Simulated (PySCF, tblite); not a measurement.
Isomers of C6H10SSi2. Method: GFN2-xTB as coded in tblite; computed harmonic values from a numerical Hessian at the method's own geometry, unscaled. The method is semi-empirical: single wavenumbers can be off by several per cent or more. Modes of hydrogen on silicon and sulfur can be 10 to 20 % off. One conformer each.

Electronic energies: PBE0/pcSseg-1 single points on the GFN2-xTB geometries (PySCF, gas phase).

```json
{"SMILES": "CC(=S)C1=C[SiH2]C=C[SiH2]1", "electronic energy, lowest = 0 (kcal/mol)": "44.9"}
{"SMILES": "S[SiH2][SiH2]c1ccccc1", "electronic energy, lowest = 0 (kcal/mol)": "0.0"}
{"SMILES": "[SiH3]SC1=C[C@@]2([SiH3])C=C[C@@H]12", "electronic energy, lowest = 0 (kcal/mol)": "83.1"}
```

**Question.** How do GFN2-xTB zero-point energies change the relative energies?

**Answer.** 
```csv
SMILES,ZPE (kcal/mol),of it from modes above 1550 cm⁻¹,electronic (kcal/mol),"with ZPE, lowest = 0 (kcal/mol)",lowest mode (cm⁻¹),rings
S[SiH2][SiH2]c1ccccc1,81.2,42.7,0.0,0.0,10,1
CC(=S)C1=C[SiH2]C=C[SiH2]1,81.7,43.0,44.9,45.3,16,1
[SiH3]SC1=C[C@@]2([SiH3])C=C[C@@H]12,79.0,42.1,83.1,80.8,28,2
```

The zero-point energies span 2.7 kcal/mol, from `[SiH3]SC1=C[C@@]2([SiH3])C=C[C@@H]12` to `CC(=S)C1=C[SiH2]C=C[SiH2]1`. The order is unchanged.

**Question.** And how do the electronic energies of GFN2-xTB itself compare?

**Answer.** `S[SiH2][SiH2]c1ccccc1` 0.0; `CC(=S)C1=C[SiH2]C=C[SiH2]1` 52.8; `[SiH3]SC1=C[C@@]2([SiH3])C=C[C@@H]12` 44.6 kcal/mol, lowest = 0. Against the energies above, taken from the same isomer `S[SiH2][SiH2]c1ccccc1`, the largest difference is 38.5 kcal/mol.

Wall time of the runs with 19 atoms in the input: PBE0/pcSseg-1 NMR shielding in PySCF (3 runs), 56 s to 1.9 min each. They ran on one thread of Arm Neoverse N1 or Arm Neoverse V2. The times give a sense of scale. The hosts were shared, so the times are rough.
